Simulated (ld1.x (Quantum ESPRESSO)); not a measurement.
## Logarithmic derivatives: Np (Z = 93), TM

Np, norm-conserving Troullier–Martins (Kleinman–Bylander form), made with ld1.x (Quantum ESPRESSO) 7.5 (LDA (PZ), scalar-relativistic). Core [Xe] 4f14 5d10, reference 5f4 6s2 6p6 6d1 7s1.5 7p0 (charge +0.5). Waves: 6s (bound): rc 1.60 bohr; 6p (bound): rc 1.65 bohr; 6d (bound): rc 3.55 bohr; 5f (bound): rc 1.40 bohr. Local part: all-electron potential smoothed inside 2.05 bohr (lloc = -1). Core correction: a·sin(br)/r model core, default radius (core density twice the valence density).

Occupied shells without a wave of their own: 7s. They enter only through the test configuration that unscreens the potential, and ld1.x also counts them in the model core charge.

The phase is arctan(r·u′/u) with u = r·R(r), unwrapped; energies in Ry, scanned from -6 to 5 Ry. A pole is an energy at which the radial function vanishes at the test radius. The pseudo phase is shifted by a multiple of π to meet the all-electron one at the reference energy, and phase errors are pseudo minus all-electron; the curves can meet again beyond the range given. Levels narrower than the energy grid can be missing from the lists of poles. n/a: not evaluated, since a narrow level or a reset projector energy made the automatic matching unsafe.

For each channel, where are the poles, and over which energies does the pseudopotential scatter like the atom?

```
channel  radius (bohr)  reference energy (Ry)  poles, all-electron  poles, pseudo  unbroken range about the reference energy with phases within 0.05 rad  phase error 1 Ry above the reference energy (rad)
      s           3.85                  -3.91           0.40, 4.81     0.40, 4.46                                                                    n/a                                                n/a
      p           3.85                  -1.99          -1.96, 1.47    -1.96, 1.40                                                              below 2.6                                             -0.001
      d           3.85                  -0.38          -0.04, 3.21    -0.04, 2.89                                                              below 1.0                                             -0.009
      f           3.85                  -0.54          -0.52, 1.98    -0.52, 2.03                                                              below 3.1                                             +0.010
```

ld1.x takes every shell without a wave as core, so the model core holds the 7s electrons as well and exchange and correlation see them twice. This cancels in the reference configuration, but the file is broken for other ones, and its errors say nothing about a proper core correction.

Phases in the f channel:

| E (Ry) | all-electron | pseudo |
| --- | --- | --- |
| -6.00 | 1.466 | 1.466 |
| -5.74 | 1.464 | 1.464 |
| -5.48 | 1.461 | 1.461 |
| -5.22 | 1.458 | 1.458 |
| -4.96 | 1.456 | 1.456 |
| -4.70 | 1.453 | 1.453 |
| -4.44 | 1.449 | 1.449 |
| -4.18 | 1.446 | 1.446 |
| -3.92 | 1.442 | 1.442 |
| -3.66 | 1.437 | 1.437 |
| -3.40 | 1.433 | 1.433 |
| -3.14 | 1.427 | 1.427 |
| -2.88 | 1.421 | 1.421 |
| -2.62 | 1.414 | 1.414 |
| -2.36 | 1.406 | 1.406 |
| -2.10 | 1.397 | 1.397 |
| -1.84 | 1.385 | 1.385 |
| -1.58 | 1.372 | 1.372 |
| -1.32 | 1.354 | 1.354 |
| -1.06 | 1.328 | 1.328 |
| -0.80 | 1.280 | 1.281 |
| -0.54 | -1.312 | -1.312 |
| -0.28 | -1.850 | -1.850 |
| -0.02 | -1.944 | -1.943 |
| 0.24 | -2.091 | -2.088 |
| 0.50 | -2.442 | -2.428 |
| 0.76 | -3.409 | -3.369 |
| 1.02 | -4.203 | -4.181 |
| 1.28 | -4.476 | -4.464 |
| 1.54 | -4.599 | -4.590 |
| 1.80 | -4.673 | -4.665 |
| 2.06 | -4.727 | -4.718 |
| 2.32 | -4.775 | -4.763 |
| 2.58 | -4.824 | -4.808 |
| 2.84 | -4.885 | -4.860 |
| 3.10 | -4.982 | -4.934 |
| 3.36 | -5.191 | -5.067 |
| 3.62 | -5.925 | -5.415 |
| 3.88 | -7.163 | -6.571 |
| 4.14 | -7.528 | -7.358 |
| 4.40 | -7.659 | -7.583 |
| 4.66 | -7.726 | -7.681 |
| 4.92 | -7.769 | -7.736 |

The run behind this took 4.4 s of wall time on one thread (processor not recorded).
